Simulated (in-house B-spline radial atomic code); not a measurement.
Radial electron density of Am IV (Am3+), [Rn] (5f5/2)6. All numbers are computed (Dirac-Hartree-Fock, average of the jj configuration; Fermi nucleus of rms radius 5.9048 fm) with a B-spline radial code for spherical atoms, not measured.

Columns: r (bohr), 4πr²n(r) (electrons per bohr), bar.

```
0.000262    4.242 #
0.000326    5.866 #
0.000406    8.052 ##
0.000505    10.95 ###
0.000629    14.81 ####
0.000782    19.81 #####
0.000974    26.34 ######
 0.00121    34.55 ########
 0.00151    45.03 ###########
 0.00188    57.67 ##############
 0.00234    72.53 #################
 0.00291     89.2 #####################
 0.00362    106.9 #########################
  0.0045      124 #############################
  0.0056    138.4 #################################
 0.00697    147.7 ###################################
 0.00868    149.9 ####################################
  0.0108    145.2 ##################################
  0.0134    136.7 ################################
  0.0167    130.9 ###############################
  0.0208    135.5 ################################
  0.0259    152.7 ####################################
  0.0322    174.6 #########################################
  0.0401    185.5 ############################################
  0.0499    174.9 #########################################
  0.0622    154.7 #####################################
  0.0774    152.4 ####################################
  0.0963    172.5 #########################################
    0.12    179.7 ###########################################
   0.149    148.8 ###################################
   0.186    115.6 ###########################
   0.231    121.9 #############################
   0.287    132.5 ###############################
   0.358    102.5 ########################
   0.445    60.88 ##############
   0.554    44.94 ###########
    0.69    41.13 ##########
   0.858       31 #######
    1.07    20.14 #####
    1.33    13.76 ###
    1.65    8.916 ##
    2.06    4.368 #
    2.56    1.493 
    3.19    0.319 
    3.97  0.03992 
    4.94  0.00261 
    6.15 7.831e-05
```

On this grid the curve has 4 maxima, near 0.00868, 0.0401, 0.12, 0.287 bohr.

The 6p3/2 radial function P(r) = rR(r), positive near the nucleus, with its small component Q(r) (sign convention: Q ≈ (P' + κP/r)/2c):

```
r (bohr)         P           Q
0.000974  0.001279  -0.0002297
 0.00151  0.002837  -0.0005104
 0.00234  0.006195   -0.001118
 0.00362   0.01319   -0.002394
  0.0056    0.0271   -0.004966
 0.00868   0.05281   -0.009845
  0.0134   0.09345      -0.018
  0.0208    0.1425    -0.02938
  0.0322    0.1612    -0.03916
  0.0499   0.07634    -0.03597
  0.0774   -0.1273    -0.01026
    0.12   -0.2118     0.02009
   0.186    0.1008     0.01499
   0.287    0.2982    -0.01284
   0.445   -0.2322   -0.008165
    0.69   -0.3856     0.01001
    1.07    0.4778    0.003713
    1.65    0.8911    -0.00454
    2.56    0.4626   -0.003075
    3.97   0.07953  -0.0005504
    6.15  0.002976  -2.078e-05
```

Run time: the calculation behind this needed 1.5 s (wall time) on one thread (processor not recorded).
